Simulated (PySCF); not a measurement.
**Checking a proposed structure**

A compound C5H7NO2Si gives the data below (simulated from a calculation) and was assigned the structure `N#C[C@@H]1CO[SiH2]CC1=O`.

¹³C{¹H} NMR (computed): δ 243.9 (C), 122.2 (C), 69.7 (CH2), 59.2 (CH2), 30.9 (CH).

¹H NMR (400 MHz, computed): δ 4.97 (m, 1H), 4.66 (m, 1H), 4.61 (m, 1H), 4.37 (m, 1H), 3.08 (m, 1H), 2.95 (m, 1H), 2.67 (m, 1H).

Non-relativistic, no solvent, one computed conformer. Coordinates at the GFN2-xTB level; PBE0/pcSseg-1 with gauge-including orbitals; PySCF 2.14.

Referencing at the same level of theory: ¹H (σ = 31.72 ppm), ¹³C (σ = 186.93 ppm) against TMS.

Task: Compare with the shifts computed for the proposed structure, pairing carbons in order of shift.

Result: Structure with atom numbers: `[N:1]#[C:2][C@@H:3]1[CH2:4][O:5][SiH2:6][CH2:7][C:8]1=[O:9]`. Each H is labelled by its parent atom.

```json
{"atom": "C8", "computed for proposal": "204.4", "given list": "243.9", "difference": "-39.5"}
{"atom": "C2", "computed for proposal": "124.4", "given list": "122.2", "difference": "+2.2"}
{"atom": "C4", "computed for proposal": "74.6", "given list": "69.7", "difference": "+4.9"}
{"atom": "C3", "computed for proposal": "49.3", "given list": "59.2", "difference": "-9.9"}
{"atom": "C7", "computed for proposal": "36.4", "given list": "30.9", "difference": "+5.5"}
```

The rms difference is 18.6 ppm and the largest -39.5 ppm at C8 (ketone carbonyl carbon). The carbon types in order of shift don't match either: C, C, CH2, CH, CH2 for the proposal against C, C, CH2, CH2, CH in the data. The proposal doesn't fit.

Task: Which isomer fits?

Result: `InChI=1S/C5H7NO2Si/c6-2-4-1-5(7)9-8-3-4/h4H,1,3,9H2/t4-/m1/s1`.

1. Carbon types of the structure: 2 × C, 1 × CH, 2 × CH2, leaving 2 H on heteroatoms.
2. δC 243.9: carbonyl carbon.
3. δC 122.2: nitrile carbon; C≡N carbons fall here, among the sp2 signals but without a proton.
4. δC 69.7: sp3 CH2 bonded to O; pulled downfield by the heteroatom.
5. δC 30.9: sp3 CH α to a nitrile; a saturated carbon with 3 carbon neighbours and no heteroatom attached.

Other isomers checked: N#C[C@H]1C[Si@H](C(=O)O)C1 (rms 39.6 ppm).

The data come from this structure; uniqueness wasn't tested.

Shifts are as computed. Against solution values, carbons near 30 ppm lie about +3 ppm off and those near 130 ppm about +5 ppm. Of 1211 compounds with measured shifts, 218 miss one by over three times the rms of a fit or turn the order of signals round; such compounds aren't used in these exercises. Multiplicities follow the n + 1 count of equivalent neighbours, as no J values were calculated; m marks all less simple cases, F and P coupling included.

Timing: 3 timed runs behind this (PBE0/pcSseg-1 NMR shielding; inputs of 16 atoms) needed 38 s to 2 min of wall time each, on one thread of various Arm Neoverse and Intel Xeon processors. The hosts were shared with other jobs, which can slow a run.
